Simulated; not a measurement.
Molecular dynamics of F₃GeH₃

Input:

```yaml
crystal:
  periodic: [false, false, false]
  atoms:
    - { symbol: Ge, position_ang: [-0.264563, -0.064857, -0.066282] }
    - { symbol: F, position_ang: [-0.208729, -0.807597, 1.755135] }
    - { symbol: F, position_ang: [1.304099, 0.548257, 0.11785] }
    - { symbol: F, position_ang: [-0.880095, 1.060801, -1.214991] }
    - { symbol: H, position_ang: [-0.493554, -1.407754, -0.696276] }
    - { symbol: H, position_ang: [-1.430722, 0.697837, 1.006981] }
    - { symbol: H, position_ang: [-1.034936, 0.089213, 1.604582] }
basis:
  gaussian: { orbitals: def2-SVP }
hamiltonian:
  xc: hf
md:
  timestep: 0.5
  n_steps: 200
  ensemble: nve
  temperature: 100.0
  initial_velocities: maxwell_boltzmann
  seed: 10922
```

Launched with:

```bash
$ dft run input.yaml --threads 1 --pin off --max-ram 2048MiB --backend cpu --events-out ev --progress --plain --runs-dir out
```

It starts at the highest image of a converged band. Of that band: Neighbouring images differ by up to 1.9 eV, so the band resolves the path poorly. A vibrational analysis at the climbing image gives one clearly imaginary mode, 1583i cm⁻¹: a first-order saddle point.

Output, in part (one step line in 4, the closing report, with atoms numbered from 0):

```
md step     0: t =     0.00 fs  T =   100.0 K  F+E_penalty+E_count = -64624.38548056 eV  E_kin = 0.064630 eV  conserved = -64624.32085056 eV  (33 SCF iters)
md step     4: t =     2.00 fs  T =    96.2 K  F+E_penalty+E_count = -64624.38294606 eV  E_kin = 0.062187 eV  conserved = -64624.32075931 eV  (35 SCF iters)
md step     8: t =     4.00 fs  T =   117.6 K  F+E_penalty+E_count = -64624.39655113 eV  E_kin = 0.076022 eV  conserved = -64624.32052915 eV  (35 SCF iters)
md step    12: t =     6.00 fs  T =   258.0 K  F+E_penalty+E_count = -64624.48685182 eV  E_kin = 0.166723 eV  conserved = -64624.32012894 eV  (34 SCF iters)
md step    16: t =     8.00 fs  T =   652.4 K  F+E_penalty+E_count = -64624.74281534 eV  E_kin = 0.421624 eV  conserved = -64624.32119094 eV  (33 SCF iters)
md step    20: t =    10.00 fs  T =   945.4 K  F+E_penalty+E_count = -64624.93266362 eV  E_kin = 0.611011 eV  conserved = -64624.32165292 eV  (32 SCF iters)
md step    24: t =    12.00 fs  T =  1368.7 K  F+E_penalty+E_count = -64625.21035754 eV  E_kin = 0.884559 eV  conserved = -64624.32579805 eV  (33 SCF iters)
md step    28: t =    14.00 fs  T =  1275.8 K  F+E_penalty+E_count = -64625.14460357 eV  E_kin = 0.824562 eV  conserved = -64624.32004155 eV  (34 SCF iters)
md step    32: t =    16.00 fs  T =  1689.5 K  F+E_penalty+E_count = -64625.41380818 eV  E_kin = 1.091931 eV  conserved = -64624.32187758 eV  (33 SCF iters)
md step    36: t =    18.00 fs  T =  2118.0 K  F+E_penalty+E_count = -64625.69224980 eV  E_kin = 1.368846 eV  conserved = -64624.32340419 eV  (32 SCF iters)
md step    40: t =    20.00 fs  T =  2252.8 K  F+E_penalty+E_count = -64625.78083235 eV  E_kin = 1.455992 eV  conserved = -64624.32484012 eV  (33 SCF iters)
md step    44: t =    22.00 fs  T =  2120.5 K  F+E_penalty+E_count = -64625.69029220 eV  E_kin = 1.370478 eV  conserved = -64624.31981386 eV  (34 SCF iters)
md step    48: t =    24.00 fs  T =  2529.7 K  F+E_penalty+E_count = -64625.95725093 eV  E_kin = 1.634962 eV  conserved = -64624.32228848 eV  (34 SCF iters)
md step    52: t =    26.00 fs  T =  2799.9 K  F+E_penalty+E_count = -64626.13146100 eV  E_kin = 1.809552 eV  conserved = -64624.32190936 eV  (53 SCF iters)
md step    56: t =    28.00 fs  T =  2930.5 K  F+E_penalty+E_count = -64626.21978467 eV  E_kin = 1.894012 eV  conserved = -64624.32577296 eV  (31 SCF iters)
md step    60: t =    30.00 fs  T =  2763.8 K  F+E_penalty+E_count = -64626.10580282 eV  E_kin = 1.786259 eV  conserved = -64624.31954338 eV  (33 SCF iters)
md step    64: t =    32.00 fs  T =  3213.8 K  F+E_penalty+E_count = -64626.40143510 eV  E_kin = 2.077083 eV  conserved = -64624.32435215 eV  (36 SCF iters)
md step    68: t =    34.00 fs  T =  3134.3 K  F+E_penalty+E_count = -64626.34410247 eV  E_kin = 2.025691 eV  conserved = -64624.31841144 eV  (36 SCF iters)
md step    72: t =    36.00 fs  T =  3313.9 K  F+E_penalty+E_count = -64626.46732037 eV  E_kin = 2.141797 eV  conserved = -64624.32552379 eV  (36 SCF iters)
md step    76: t =    38.00 fs  T =  3133.9 K  F+E_penalty+E_count = -64626.34489146 eV  E_kin = 2.025437 eV  conserved = -64624.31945448 eV  (37 SCF iters)
md step    80: t =    40.00 fs  T =  3558.0 K  F+E_penalty+E_count = -64626.62533059 eV  E_kin = 2.299557 eV  conserved = -64624.32577323 eV  (37 SCF iters)
md step    84: t =    42.00 fs  T =  3290.9 K  F+E_penalty+E_count = -64626.44386988 eV  E_kin = 2.126880 eV  conserved = -64624.31699033 eV  (36 SCF iters)
md step    88: t =    44.00 fs  T =  3464.9 K  F+E_penalty+E_count = -64626.56422628 eV  E_kin = 2.239348 eV  conserved = -64624.32487784 eV  (36 SCF iters)
md step    92: t =    46.00 fs  T =  3242.4 K  F+E_penalty+E_count = -64626.41570149 eV  E_kin = 2.095588 eV  conserved = -64624.32011338 eV  (37 SCF iters)
md step    96: t =    48.00 fs  T =  3454.2 K  F+E_penalty+E_count = -64626.55835517 eV  E_kin = 2.232430 eV  conserved = -64624.32592564 eV  (37 SCF iters)
md step   100: t =    50.00 fs  T =  3170.0 K  F+E_penalty+E_count = -64626.36651961 eV  E_kin = 2.048759 eV  conserved = -64624.31776016 eV  (36 SCF iters)
md step   104: t =    52.00 fs  T =  3338.0 K  F+E_penalty+E_count = -64626.48086930 eV  E_kin = 2.157342 eV  conserved = -64624.32352769 eV  (37 SCF iters)
md step   108: t =    54.00 fs  T =  3196.9 K  F+E_penalty+E_count = -64626.38667128 eV  E_kin = 2.066151 eV  conserved = -64624.32052027 eV  (37 SCF iters)
md step   112: t =    56.00 fs  T =  3333.6 K  F+E_penalty+E_count = -64626.48054340 eV  E_kin = 2.154489 eV  conserved = -64624.32605489 eV  (36 SCF iters)
md step   116: t =    58.00 fs  T =  3172.6 K  F+E_penalty+E_count = -64626.37173020 eV  E_kin = 2.050466 eV  conserved = -64624.32126446 eV  (37 SCF iters)
md step   120: t =    60.00 fs  T =  3231.3 K  F+E_penalty+E_count = -64626.41087797 eV  E_kin = 2.088367 eV  conserved = -64624.32251082 eV  (37 SCF iters)
md step   124: t =    62.00 fs  T =  3055.6 K  F+E_penalty+E_count = -64626.29563959 eV  E_kin = 1.974817 eV  conserved = -64624.32082295 eV  (37 SCF iters)
md step   128: t =    64.00 fs  T =  3019.7 K  F+E_penalty+E_count = -64626.27499204 eV  E_kin = 1.951657 eV  conserved = -64624.32333468 eV  (34 SCF iters)
md step   132: t =    66.00 fs  T =  3110.4 K  F+E_penalty+E_count = -64626.33585666 eV  E_kin = 2.010226 eV  conserved = -64624.32563062 eV  (37 SCF iters)
md step   136: t =    68.00 fs  T =  2986.3 K  F+E_penalty+E_count = -64626.25061573 eV  E_kin = 1.930042 eV  conserved = -64624.32057328 eV  (37 SCF iters)
md step   140: t =    70.00 fs  T =  3038.0 K  F+E_penalty+E_count = -64626.28665161 eV  E_kin = 1.963481 eV  conserved = -64624.32317012 eV  (37 SCF iters)
md step   144: t =    72.00 fs  T =  2863.6 K  F+E_penalty+E_count = -64626.16861824 eV  E_kin = 1.850717 eV  conserved = -64624.31790116 eV  (37 SCF iters)
md step   148: t =    74.00 fs  T =  3247.2 K  F+E_penalty+E_count = -64626.42587753 eV  E_kin = 2.098648 eV  conserved = -64624.32722918 eV  (37 SCF iters)
md step   152: t =    76.00 fs  T =  2921.1 K  F+E_penalty+E_count = -64626.20710552 eV  E_kin = 1.887916 eV  conserved = -64624.31918912 eV  (36 SCF iters)
md step   156: t =    78.00 fs  T =  3117.1 K  F+E_penalty+E_count = -64626.34023746 eV  E_kin = 2.014590 eV  conserved = -64624.32564795 eV  (37 SCF iters)
md step   160: t =    80.00 fs  T =  2936.0 K  F+E_penalty+E_count = -64626.21492175 eV  E_kin = 1.897560 eV  conserved = -64624.31736143 eV  (34 SCF iters)
md step   164: t =    82.00 fs  T =  3251.2 K  F+E_penalty+E_count = -64626.42587215 eV  E_kin = 2.101256 eV  conserved = -64624.32461653 eV  (33 SCF iters)
md step   168: t =    84.00 fs  T =  2973.9 K  F+E_penalty+E_count = -64626.24181052 eV  E_kin = 1.922025 eV  conserved = -64624.31978582 eV  (33 SCF iters)
md step   172: t =    86.00 fs  T =  3117.7 K  F+E_penalty+E_count = -64626.34067116 eV  E_kin = 2.014991 eV  conserved = -64624.32568053 eV  (32 SCF iters)
md step   176: t =    88.00 fs  T =  3160.6 K  F+E_penalty+E_count = -64626.36638581 eV  E_kin = 2.042700 eV  conserved = -64624.32368596 eV  (32 SCF iters)
md step   180: t =    90.00 fs  T =  3095.6 K  F+E_penalty+E_count = -64626.32209820 eV  E_kin = 2.000697 eV  conserved = -64624.32140115 eV  (33 SCF iters)
md step   184: t =    92.00 fs  T =  2991.1 K  F+E_penalty+E_count = -64626.25416835 eV  E_kin = 1.933180 eV  conserved = -64624.32098872 eV  (33 SCF iters)
md step   188: t =    94.00 fs  T =  3034.1 K  F+E_penalty+E_count = -64626.28275005 eV  E_kin = 1.960940 eV  conserved = -64624.32181053 eV  (34 SCF iters)
md step   192: t =    96.00 fs  T =  3302.3 K  F+E_penalty+E_count = -64626.46140505 eV  E_kin = 2.134248 eV  conserved = -64624.32715665 eV  (33 SCF iters)
md step   196: t =    98.00 fs  T =  3011.4 K  F+E_penalty+E_count = -64626.26615900 eV  E_kin = 1.946247 eV  conserved = -64624.31991238 eV  (33 SCF iters)
md step   200: t =   100.00 fs  T =  3113.1 K  F+E_penalty+E_count = -64626.33528026 eV  E_kin = 2.011971 eV  conserved = -64624.32330919 eV  (35 SCF iters)
Total energy: -64626.33528026 eV, -2374.9740162463 hartree
Atom 0 at    -0.533090     0.467247    -0.461444 Å, force     1.671399    -2.076453    -1.186705 eV/Å
Atom 1 at     0.401566    -2.389759     4.065653 Å, force    -0.293697     2.008522    -0.534318 eV/Å
Atom 2 at     1.078577     0.433305     0.147518 Å, force    -0.161594    -0.164938    -0.037761 eV/Å
Atom 3 at    -0.289638     0.737034    -2.143351 Å, force    -0.285594     0.162947     0.391913 eV/Å
Atom 4 at    -1.153021    -0.911861    -0.310758 Å, force     0.022671     0.049631    -0.043594 eV/Å
Atom 5 at    -1.125353     1.533333     0.258255 Å, force    -1.266193     2.028414     0.871399 eV/Å
Atom 6 at     0.286719    -1.493370     3.831070 Å, force     0.313007    -2.008123     0.539067 eV/Å
Dipole moment:    -0.649531     0.372692     0.182492 e Å
```

All steps were run. The conserved energy stayed within 0.93 meV per atom of its start (net change -0.35 meV per atom), so the integration is sound. The kinetic energy rose, since the run started high on the potential surface and went downhill. It ends in pieces (F2GeH2 + FH), so much of that is their flight and rotation, not heat. A run of 0.1 ps of so small a system gives no equilibrium averages. The orbitals stay closed-shell, which can raise the energy where a bond breaks towards radicals; this wasn't checked here.

Between its relaxed ends the band would form Ge1–H6, F2–H7 and break Ge1–F2, H6–H7. These pairs go: Ge1–H6 1.76 → 1.42 Å, F2–H7 1.23 → 0.93 Å, Ge1–F2 1.97 → 5.43 Å, H6–H7 0.94 → 4.89 Å. In the last frame they stand as after the step (other bonds may differ from the relaxed reactants and products). Also parted: Ge1–H7 1.85 → 4.79 Å. It ends as F2GeH2 + FH. Pairs count as bonded within 1.25 times the sum of covalent radii (0.12 Å more for H–H).

Last frame:

```xyz
7
Properties=species:S:1:pos:R:3
Ge -0.533 0.467 -0.461
F 0.402 -2.390 4.066
F 1.079 0.433 0.147
F -0.290 0.737 -2.143
H -1.153 -0.912 -0.311
H -1.125 1.533 0.258
H 0.287 -1.493 3.831
```

Run time: 5.2 min on 1 thread of Arm Neoverse V2 (shared host), peak memory 0.17 GiB.
